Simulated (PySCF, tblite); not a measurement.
Isomers of C4H12F2OSi2, one GFN2-xTB conformer each. Single-point energies are computed at PBE0/pcSseg-1 (PySCF, gas phase, no added dispersion term), electronic only.

**Question.** Rank them by PBE0/pcSseg-1 energy, lowest first (kcal/mol).
A. `[CH3:1][CH2:2][O:3][C@@H:4]([CH3:5])[SiH2:6][SiH:7]([F:8])[F:9]` with C1–C2–O3–C4 164°, C2–O3–C4–C5 74°, O3–C4–Si6–Si7 25°, C4–Si6–Si7–F8 168°
B. `[CH3:1][SiH2:2][C@@:3]([CH3:4])([SiH3:5])[O:6][CH:7]([F:8])[F:9]` with C1–Si2–C3–C4 57°, Si2–C3–O6–C7 172°, C3–O6–C7–F8 148°
C. `[CH3:1][Si:2]([CH2:3][F:4])([CH2:5][F:6])[O:7][CH2:8][SiH3:9]` with C1–Si2–C3–F4 -64°, C1–Si2–C5–F6 -64°, C1–Si2–O7–C8 62°, Si2–O7–C8–Si9 155°
D. `[CH3:1][O:2][C:3]([F:4])([F:5])[SiH2:6][CH2:7][SiH2:8][CH3:9]` with C1–O2–C3–F4 57°, O2–C3–Si6–C7 -49°, C3–Si6–C7–Si8 -57°, Si6–C7–Si8–C9 -170°

**Answer.** A (0.0), D (55.1), C (57.1), B (70.0).

As drawn, the lowest has an Si–F bond and an Si–Si bond, which the highest lacks; the highest has two fluorines on one carbon, which the lowest lacks. Neighbours under 2.5 kcal/mol apart (COC(F)(F)[SiH2]C[SiH2]C and C[Si](CF)(CF)OC[SiH3]) can change places with a better method, another conformer or zero-point energy. GFN2-xTB itself gives, in the same order: 0.0, 78.2, 66.2, 78.0. Both levels put the same isomer lowest; measured from each level's own lowest isomer, the values differ by up to 23.1 kcal/mol (COC(F)(F)[SiH2]C[SiH2]C: 78.2 against 55.1).

**Question.** Which frontier levels, dipoles and rotational constants go with these structures?

**Answer.** 
```tsv
SMILES	HOMO (eV, PBE0/pcSseg-1)	LUMO (eV)	dipole (D)	A, B, C (MHz)
CCO[C@@H](C)[SiH2][SiH](F)F	-7.88	-0.37	3.97	1396, 830.0, 568.6
COC(F)(F)[SiH2]C[SiH2]C	-8.53	0.65	2.15	1836, 625.3, 555.3
C[Si](CF)(CF)OC[SiH3]	-7.84	0.46	1.35	1393, 618.5, 530.9
C[SiH2][C@@](C)([SiH3])OC(F)F	-7.95	0.34	2.92	1266, 857.3, 655.8
```

**Question.** What happens when harmonic zero-point energies from GFN2-xTB frequencies are added?

**Answer.** 
```json
{"SMILES": "CCO[C@@H](C)[SiH2][SiH](F)F", "ZPE (kcal/mol)": "96.8", "electronic (kcal/mol)": "0.0", "with ZPE (kcal/mol)": "0.0"}
{"SMILES": "COC(F)(F)[SiH2]C[SiH2]C", "ZPE (kcal/mol)": "92.8", "electronic (kcal/mol)": "55.1", "with ZPE (kcal/mol)": "51.1"}
{"SMILES": "C[Si](CF)(CF)OC[SiH3]", "ZPE (kcal/mol)": "94.4", "electronic (kcal/mol)": "57.1", "with ZPE (kcal/mol)": "54.8"}
{"SMILES": "C[SiH2][C@@](C)([SiH3])OC(F)F", "ZPE (kcal/mol)": "92.1", "electronic (kcal/mol)": "70.0", "with ZPE (kcal/mol)": "65.3"}
```

The zero-point energies span 4.7 kcal/mol. The order is unchanged.

Wall times with 21 atoms in the input: PBE0/pcSseg-1 NMR shielding in PySCF (4 runs), 61 to 84 s each. They ran on one thread of Arm Neoverse N1 or Arm Neoverse V2. The times give a sense of scale. The hosts were shared, so the times are rough.
